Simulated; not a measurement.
Reactions of CH4FInOS, SMILES `C[O][In]([F])[SH]`.

Gas-phase electronic energies from the program, PBE0-D4/def2-TZVP geometries. CCSD(T)/CBS is the MP2 limit (def2-TZVPP, def2-QZVPP) plus CCSD(T) − MP2 in def2-TZVPP, frozen cores. This one scheme is used for every species. DFT in def2-TZVPP. Elements past krypton have def2 core potentials. For Br, Ge, In outer-core shells are correlated without core-valence functions, which leaves a few kJ/mol of doubt a bond. Scalar relativity is left out up to krypton. One conformer a species, not always the lowest.

```tsv
reaction	CCSD(T)/CBS(def2) (kJ/mol)
`C[O][In]([F])[SH]` + `[OH][Ge]([OH])([F])[Cl]` → `C[O][Ge]([OH])([F])[Cl]` + `[OH][In]([F])[SH]`	?
`C[O][In]([F])[SH]` + H₂O → `C[O][In]([OH])[SH]` + H–F	30
`C[O][In]([F])[SH]` + HCl → `C[O][In]([F])[Cl]` + H₂S	?
`C[O][In]([F])[SH]` + HBr → `[F][In]([SH])[Br]` + CH₃OH	?
`C[O][In]([F])[SH]` + `NB(S)S` → `C[O][In]([NH2])[F]` + `SB(S)S`	113
`C[O][In]([F])[SH]` + `O[SiH3]` → `[F][In]([SH])[O][SiH3]` + CH₃OH	-22
`C[O][In]([F])[SH]` + `CNC` → `C[N](C)[In]([F])[SH]` + CH₃OH	8
`C[O][In]([F])[SH]` + `COB(O)S` → `[OH][In]([F])[SH]` + `COB(S)OC`	-11
`C[O][In]([F])[SH]` → `[F][InH][SH]` + `C=O`	122
`C[O][In]([F])[SH]` + NH₃ → `C[O][In]([NH2])[SH]` + H–F	44
```

Fill in the missing values. (Estimate.)

The program gave: `C[O][In]([F])[SH]` + `[OH][Ge]([OH])([F])[Cl]` → `C[O][Ge]([OH])([F])[Cl]` + `[OH][In]([F])[SH]`: -9.3 kJ/mol; `C[O][In]([F])[SH]` + HCl → `C[O][In]([F])[Cl]` + H₂S: -14.2 kJ/mol; `C[O][In]([F])[SH]` + HBr → `[F][In]([SH])[Br]` + CH₃OH: -108.6 kJ/mol.

Largest T1 diagnostic: 0.016, for `C[O][In]([F])[SH]`.

Wall times of runs on species here (2 to 13 atoms): PBE0-D4/def2-TZVPP single point (26 runs), 0.15 to 8.5 s each on 2 to 4 threads, plus one NVIDIA H100 GPU for 2 of the runs; PBE0-D4/def2-TZVP vibrational analysis (19 runs), 0.8 s to 6.7 min each on 2 to 4 threads, plus one NVIDIA H100 GPU for one of the runs. They ran on various AMD EPYC, Arm Neoverse and Intel Xeon processors (where recorded). Some hosts and some GPUs were shared, and the program was a development build.
